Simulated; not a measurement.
`[CH3][Zn][F]` + `C#CO` → `C#C[O][Zn][CH3]` + H–F  (ligand exchange at a Zn–F bond)

Gas-phase electronic energies from the program, PBE0-D4/def2-TZVP geometries. CBS: MP2 limit from def2 TZ/QZ plus the TZ coupled-cluster correction, frozen cores. This one scheme is used for every species. Functionals use def2-TZVPP. Scalar relativity is left out up to krypton. Each species was taken in one conformer, which may not be the lowest.

**Question.** Is it downhill or uphill in electronic energy at CCSD(T)/CBS, and by how much? (An estimate is asked.)

**Answer.** The program gave: Nearly level: ΔE = +0.9 kJ/mol.

**Question.** What do these levels give: PBE0-D4, ωB97X-V, BHLYP, CAM-B3LYP, CCSD(T)/def2-TZVPP, HF/def2-QZVPP? (Best estimate.)

**Answer.** The calculation gave: PBE0-D4 1.8, ωB97X-V 8.1, BHLYP 6.7, CAM-B3LYP 11.3, CCSD(T)/def2-TZVPP -2.9, HF/def2-QZVPP 6.3 kJ/mol.

Largest T1 diagnostic among the species: 0.016.

In def2-TZVPP, CCSD(T) changes the Hartree–Fock value by −7.4 kJ/mol (the triples alone add −2.2 kJ/mol) and MP2 changes it by −10.7 kJ/mol. From PBE to PBE0 (25 % exact exchange), in def2-TZVPP and without D4, ΔE moves by −5.0 kJ/mol. The D4 term adds −4.9 kJ/mol with B3LYP and −2.8 kJ/mol with PBE0; it sums over pairs of atoms, weighted by their polarisabilities, and B3LYP, whose exchange is more repulsive, gets the larger term.

B3LYP here is the variant with VWN-RPA as its local correlation; programs differ in this.

Wall times of runs on species here (2 to 9 atoms): PBE0-D4/def2-TZVPP single point (4 runs), 0.15 to 4.4 s each; CCSD(T)/def2-QZVPP single point (2 runs), 0.75 to 33 s each. They ran on 2 to 4 threads of various AMD EPYC, Arm Neoverse and Intel Xeon processors (where recorded). Some hosts were shared with other jobs. The program was a development build.
